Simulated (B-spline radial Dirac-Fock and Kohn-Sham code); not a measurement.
# Ionisation of each subshell: Bk⁵⁺

System: Bk⁵⁺, configuration [Rn] 5f6, inside a Watson sphere of charge -5 and radius 2.4 Å (a model of the Madelung potential; inside it an electron's potential energy is raised by 30.0 eV); nuclear rms radius 5.8153 fm (A = 247).

These are calculated numbers from a radial B-spline solver; the model is Dirac-Fock (average of configuration) total-energy differences with a finite nucleus, the Breit interaction including its frequency dependence, and self-energy and vacuum-polarisation corrections. Correlation and solid-state effects are left out. Energies are counted from the vacuum level.

All terms are in eV, carry their sign (relaxation lowers the binding energy) and add up to the binding energy; ⟨r⟩ is the mean radius of the orbital in the initial state.

| subshell | −ε (Koopmans) | relaxation | Breit | self-energy | vacuum polarisation | binding energy | ⟨r⟩ (bohr) |
| --- | --- | --- | --- | --- | --- | --- | --- |
| K (1s) | 132589.9 | -108.52 | -578.43 | -424.87 | 115.01 | 131593.1 | 0.013 |
| L1 (2s) | 25502.6 | -64.41 | -73.82 | -72.10 | 19.00 | 25311.2 | 0.052 |
| L2 (2p1/2) | 24613.6 | -70.67 | -122.31 | -8.29 | 2.71 | 24415.1 | 0.042 |
| L3 (2p3/2) | 19612.4 | -63.44 | -62.39 | -6.70 | -0.55 | 19479.3 | 0.053 |
| M1 (3s) | 6663.4 | -36.25 | -14.92 | -16.95 | 4.49 | 6599.8 | 0.136 |
| M2 (3p1/2) | 6258.1 | -38.00 | -25.10 | -2.40 | 0.71 | 6193.3 | 0.127 |
| M3 (3p3/2) | 5078.8 | -34.02 | -11.93 | -1.81 | -0.17 | 5030.9 | 0.147 |
| M4 (3d3/2) | 4448.8 | -37.95 | -10.83 | 1.03 | -0.20 | 4400.9 | 0.126 |
| M5 (3d5/2) | 4218.8 | -36.68 | -7.16 | 0.46 | -0.18 | 4175.2 | 0.132 |
| N1 (4s) | 1824.2 | -16.69 | -3.51 | -4.60 | 1.23 | 1800.6 | 0.293 |
| N2 (4p1/2) | 1637.1 | -16.92 | -6.05 | -0.56 | 0.18 | 1613.8 | 0.291 |
| N3 (4p3/2) | 1317.7 | -14.85 | -2.43 | -0.41 | -0.06 | 1299.9 | 0.327 |
| N4 (4d3/2) | 1021.7 | -15.26 | -1.87 | 0.32 | -0.06 | 1004.8 | 0.322 |
| N5 (4d5/2) | 963.8 | -14.66 | -0.97 | 0.18 | -0.06 | 948.2 | 0.333 |
| N6 (4f5/2) | 573.5 | -15.74 | -0.09 | 0.29 | -0.05 | 557.9 | 0.318 |
| N7 (4f7/2) | 558.0 | -15.42 | 0.31 | 0.24 | -0.05 | 543.0 | 0.324 |
| O1 (5s) | 457.5 | -6.36 | -0.80 | -1.18 | 0.32 | 449.5 | 0.605 |
| O2 (5p1/2) | 379.4 | -6.09 | -1.36 | -0.11 | 0.04 | 371.9 | 0.625 |
| O3 (5p3/2) | 299.3 | -5.04 | -0.44 | -0.07 | -0.02 | 293.7 | 0.700 |
| O4 (5d3/2) | 181.3 | -4.35 | -0.24 | 0.10 | -0.02 | 176.8 | 0.770 |
| O5 (5d5/2) | 169.0 | -4.06 | -0.05 | 0.06 | -0.02 | 164.9 | 0.797 |
| O6,7 (5f) | 42.71 | -2.28 | 0.13 | 0.05 | -0.01 | 40.61 | 1.075 |
| P1 (6s) | 95.01 | -1.07 | -0.16 | -0.26 | 0.07 | 93.59 | 1.296 |
| P2 (6p1/2) | 67.85 | -0.94 | -0.25 | -0.02 | 0.01 | 66.65 | 1.402 |
| P3 (6p3/2) | 51.73 | -0.63 | -0.07 | 0.00 | -0.01 | 51.02 | 1.589 |

For the deepest level, K (1s), the Breit terms make up -0.440 % of the binding energy, QED -0.235 % and orbital relaxation -0.082 %.
